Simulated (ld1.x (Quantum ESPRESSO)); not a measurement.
## cerium: PAW pseudisation with PBE, scalar-relativistic reference atom.

The input file (ld1.x (Quantum ESPRESSO) 7.5):

```
&input
   title='Ce', zed=58., rel=1, dft='PBE', iswitch=3,
   config='[Xe] 4f1 5d1 6s2 6p0',
   nld=4, rlderiv=3.65, eminld=-5.0, emaxld=5.0, deld=0.02
 /
 &inputp
   pseudotype=3, lpaw=.true., tm=.true., lloc=-2, rcloc=2.45,
   nlcc=.true.,
   which_augfun='BESSEL', rmatch_augfun=1.25,
   file_pseudopw='Ce.UPF', file_wfcaegen='ae.wfc', file_wfcncgen='nc.wfc', file_beta='beta', file_chi='chi', file_wfcusgen='us.wfc'
 /
8
5S  1  0   2.00   0.00  1.95  2.10  0.0
6S  2  0   2.00   0.00  1.95  2.10  0.0
5P  2  1   6.00   0.00  2.30  3.20  0.0
6P  3  1   0.00   0.00  2.30  3.20  0.0
5D  3  2   1.00   0.00  2.90  3.35  0.0
5D  3  2   0.00   4.95  2.90  3.35  0.0
4F  4  3   1.00   0.00  1.30  1.70  0.0
4F  4  3   0.00   0.30  1.30  1.70  0.0
 &test
   configts(1)='4f1 5s2 5p6 5d1 6s2 6p0'
 /
```

Command:

```bash
ld1.x < Ce.in > Ce.out
```

Resulting log (shortened: banner, matrices, multipoles, cross overlaps and the repeated all-electron block are left out):

```
Program LD1 v.7.5
     --------------------------- All-electron run ----------------------------

     Ce
     scalar relativistic calculation

     atomic number is 58.00
     dft =PBE   lsd =0 sic =0 latt =0  beta=0.20 tr2=1.0E-14
     Exchange-correlation= PBE
                           (   1   4   3   4   0   0   0)
     mesh =1255 r(mesh) = 100.94310 a.u. xmin = -7.00 dx = 0.01250
     1 Ry =  13.60569312 eV, c = 137.03599908

     n l     nl                  e(Ry)          e(Ha)          e(eV)
     1 0     1S 1( 2.00)     -2959.8822     -1479.9411    -40271.2494
     2 0     2S 1( 2.00)      -473.9186      -236.9593     -6447.9906
     2 1     2P 1( 6.00)      -424.4245      -212.2122     -5774.5890
     3 0     3S 1( 2.00)      -102.0511       -51.0255     -1388.4756
     3 1     3P 1( 6.00)       -86.3125       -43.1563     -1174.3417
     4 0     4S 1( 2.00)       -20.6496       -10.3248      -280.9523
     4 1     4P 1( 6.00)       -15.5126        -7.7563      -211.0600
     3 2     3D 1(10.00)       -63.9638       -31.9819      -870.2723
     5 0     5S 1( 2.00)        -2.9833        -1.4916       -40.5896
     5 1     5P 1( 6.00)        -1.7070        -0.8535       -23.2249
     4 2     4D 1(10.00)        -8.1205        -4.0602      -110.4850
     4 3     4F 1( 1.00)        -0.3955        -0.1978        -5.3816
     5 2     5D 1( 1.00)        -0.2248        -0.1124        -3.0589
     6 0     6S 1( 2.00)        -0.2752        -0.1376        -3.7445
     6 1     6P 1( 0.00)        -0.0991        -0.0495        -1.3482

     final scf error:  9.3E-15 reached in  34 iterations

     Etot =  -17720.920199 Ry,   -8860.460100 Ha, -241105.402090 eV

     Ekin =   18783.408991 Ry,    9391.704496 Ha,  255561.298541 eV
     Encl =  -42926.196824 Ry,  -21463.098412 Ha, -584040.660919 eV
     Eh   =    6840.264268 Ry,    3420.132134 Ha,   93066.536514 eV
     Exc  =    -418.396635 Ry,    -209.198318 Ha,   -5692.576226 eV

     normalization and overlap integrals

     s(1S/1S) =  1.000000  <r> =   0.0246  <r2> =    0.0008  r(max) =   0.0158
     s(2S/2S) =  1.000000  <r> =   0.1052  <r2> =    0.0131  r(max) =   0.0887
     s(2P/2P) =  1.000000  <r> =   0.0924  <r2> =    0.0104  r(max) =   0.0717
     s(3S/3S) =  1.000000  <r> =   0.2786  <r2> =    0.0887  r(max) =   0.2534
     s(3P/3P) =  1.000000  <r> =   0.2767  <r2> =    0.0887  r(max) =   0.2502
     s(4S/4S) =  1.000000  <r> =   0.6373  <r2> =    0.4581  r(max) =   0.5928
     s(4P/4P) =  1.000000  <r> =   0.6748  <r2> =    0.5175  r(max) =   0.6154
     s(3D/3D) =  1.000000  <r> =   0.2536  <r2> =    0.0758  r(max) =   0.2049
     s(5S/5S) =  1.000000  <r> =   1.5175  <r2> =    2.5863  r(max) =   1.3697
     s(5P/5P) =  1.000000  <r> =   1.7596  <r2> =    3.5093  r(max) =   1.5520
     s(4D/4D) =  1.000000  <r> =   0.7442  <r2> =    0.6422  r(max) =   0.6551
     s(4F/4F) =  1.000000  <r> =   1.1051  <r2> =    1.6272  r(max) =   0.7061
     s(5D/5D) =  1.000000  <r> =   2.9518  <r2> =   10.5529  r(max) =   2.1480
     s(6S/6S) =  1.000000  <r> =   4.3478  <r2> =   21.4049  r(max) =   3.7231
     s(6P/6P) =  1.000000  <r> =   5.9220  <r2> =   40.2248  r(max) =   4.9016

     ------------------------ End of All-electron run ------------------------

     --------------------- Generating PAW atomic setup --------------------

      Generating local potential from pseudized AE potential:
      Matching radius rcloc =   2.4500
      Enforcing V''(0)=0 (lloc=-2)

      Local pseudo, rcloc= 2.434 Estimated cut-off energy=     5.44 Ry

      Computing core charge for nlcc:

       r > 1.09 : true rho core
       r < 1.09 : rho core = a sin(br)/r    a=  16.30  b=   2.48

      Integrated core pseudo-charge :   9.12
      Wfc-us  5S rcutus= 2.095  Estimated cut-off energy=    12.09 Ry
      Wfc-us  6S rcutus= 2.095  Estimated cut-off energy=    22.76 Ry
      Wfc-us  5P rcutus= 3.205  Estimated cut-off energy=     8.56 Ry
      Wfc-us  6P rcutus= 3.205  Estimated cut-off energy=    16.02 Ry
      Wfc-us  5D rcutus= 3.369  Estimated cut-off energy=    10.17 Ry
      Wfc-us  5D rcutus= 3.369  Estimated cut-off energy=    15.72 Ry
      Wfc-us  4F rcutus= 1.715  Estimated cut-off energy=    54.04 Ry
      Wfc-us  4F rcutus= 1.715  Estimated cut-off energy=    71.67 Ry

     Required augmentation: BESSEL   radius:    1.250000
     Suggested rho cutoff for augmentation:  98.17 Ry

     Estimated PAW energy = -481.606147 Ryd

     ------------------- End of pseudopotential generation -------------------

     Computing logarithmic derivative in   3.65401
     Computing logarithmic derivative in   3.65401
     Computing the partial wave expansion
     R is outside the sphere for l=    0 j= 0.00
     R is outside the sphere for l=    0 j= 0.00
     R is outside the sphere for l=    1 j= 0.00
     R is outside the sphere for l=    1 j= 0.00
     R is outside the sphere for l=    2 j= 0.00
     R is outside the sphere for l=    2 j= 0.00
     R is outside the sphere for l=    3 j= 0.00
     R is outside the sphere for l=    3 j= 0.00

     ---------------------- Testing the pseudopotential ----------------------

     Ce
     scalar relativistic calculation

     atomic number is 58.00   valence charge is 12.00
     dft = SLA  PW   PBX  PBC   lsd =0 sic =0 latt =0  beta=0.20 tr2=1.0E-14
     mesh =1255 r(mesh) = 100.94310 xmin = -7.00 dx = 0.01250

     n l     nl             e AE (Ry)        e PS (Ry)    De AE-PS (Ry)
     4 3     4F   1( 1.00)       -0.39554       -0.39545       -0.00009
     1 0     5S   1( 2.00)       -2.98328       -2.98325       -0.00004
     2 1     5P   1( 6.00)       -1.70700       -1.70694       -0.00005
     3 2     5D   1( 1.00)       -0.22482       -0.22480       -0.00002
     2 0     6S   1( 2.00)       -0.27522       -0.27521       -0.00000
     3 1     6P   1( 0.00)       -0.09909       -0.09910        0.00001

     eps = 3.2E-15  iter =  9

     Etot =  -17720.920199 Ry,   -8860.460100 Ha, -241105.402090 eV
     Etotps =  -481.606143 Ry,    -240.803072 Ha,   -6552.585388 eV

     Ekin =     138.418309 Ry,      69.209155 Ha,    1883.277041 eV
     Encl =    -264.566619 Ry,    -132.283309 Ha,   -3599.612225 eV
     Ehrt =      62.938989 Ry,      31.469495 Ha,     856.328570 eV
     Ecxc =    -418.396823 Ry,    -209.198411 Ha,   -5692.578774 eV
     (Ecc =     -16.241106 Ry,      -8.120553 Ha,    -220.971510 eV)

     ---------------------- End of pseudopotential test ----------------------
```

Generation and configuration tests took about 1.6 s on one core of a shared server CPU.

Transferability test of the new file with ld1.x, input:

```
&input
   title='Ce', zed=58., rel=1, dft='PBE', iswitch=2,
   config='[Xe] 4f1 5d1 6s2 6p0'
 /
 &test
   file_pseudo='Ce.UPF', nconf=8,
   configts(1)='4f1 5s2 5p6 5d1 6s2 6p0',
   configts(2)='4f1 5s2 5p6 5d1 6s1 6p0',
   configts(3)='4f1 5s2 5p6 5d1 6s0 6p0',
   configts(4)='4f1 5s2 5p6 5d0 6s0 6p0',
   configts(5)='4f1 5s2 5p6 5d1 6s0 6p2',
   configts(6)='4f1 5s2 5p6 5d1.5 6s1.5 6p0',
   configts(7)='4f0 5s2 5p6 5d0 6s0 6p0',
   configts(8)='4f2 5s2 5p6 5d1 6s0 6p0'
 /
```

```bash
ld1.x < Ce.test.in > Ce.test.out
```

Pseudopotential blocks of its output, shortened (energy terms left out):

```
     ---------------------- Testing the pseudopotential ----------------------

     n l     nl             e AE (Ry)        e PS (Ry)    De AE-PS (Ry)
     4 3     4F   1( 1.00)       -0.39554       -0.39545       -0.00009
     1 0     5S   1( 2.00)       -2.98328       -2.98325       -0.00004
     2 1     5P   1( 6.00)       -1.70700       -1.70694       -0.00005
     3 2     5D   1( 1.00)       -0.22482       -0.22480       -0.00002
     2 0     6S   1( 2.00)       -0.27522       -0.27521       -0.00000
     3 1     6P   1( 0.00)       -0.09909       -0.09910        0.00001

     eps = 3.2E-15  iter =  9

     Etot =  -17720.920199 Ry,   -8860.460100 Ha, -241105.402089 eV
     Etotps =  -481.606143 Ry,    -240.803072 Ha,   -6552.585388 eV

     ---------------------- End of pseudopotential test ----------------------

          ---------------------- Testing the pseudopotential ----------------------

     n l     nl             e AE (Ry)        e PS (Ry)    De AE-PS (Ry)
     4 3     4F   1( 1.00)       -0.82941       -0.83285        0.00345
     1 0     5S   1( 2.00)       -3.41721       -3.41812        0.00091
     2 1     5P   1( 6.00)       -2.13984       -2.14210        0.00226
     3 2     5D   1( 1.00)       -0.62936       -0.63020        0.00084
     2 0     6S   1( 1.00)       -0.62399       -0.62397       -0.00002
     3 1     6P   1( 0.00)       -0.40113       -0.40000       -0.00114

     eps = 7.4E-15  iter = 21

     Etot =  -17720.474066 Ry,   -8860.237033 Ha, -241099.332135 eV
     Etotps =  -481.159946 Ry,    -240.579973 Ha,   -6546.514568 eV
     dEtot_ae =       0.446133 Ry
     dEtot_ps =       0.446197 Ry,   Delta E=      -0.000064 Ry

     ---------------------- End of pseudopotential test ----------------------

          ---------------------- Testing the pseudopotential ----------------------

     n l     nl             e AE (Ry)        e PS (Ry)    De AE-PS (Ry)
     4 3     4F   1( 1.00)       -1.33614       -1.34235        0.00621  !
     1 0     5S   1( 2.00)       -3.92280       -3.92507        0.00227
     2 1     5P   1( 6.00)       -2.64115       -2.64534        0.00419
     3 2     5D   1( 1.00)       -1.09179       -1.09355        0.00176
     2 0     6S   1( 0.00)       -1.01157       -1.01200        0.00043
     3 1     6P   1( 0.00)       -0.74086       -0.73949       -0.00137

     eps = 2.2E-15  iter = 17

     Etot =  -17719.659619 Ry,   -8859.829810 Ha, -241088.251027 eV
     Etotps =  -480.345236 Ry,    -240.172618 Ha,   -6535.429877 eV
     dEtot_ae =       1.260580 Ry
     dEtot_ps =       1.260907 Ry,   Delta E=      -0.000327 Ry

     ---------------------- End of pseudopotential test ----------------------
```

The test run then stopped with an error in new_paw_hamiltonian: “negative rho”.
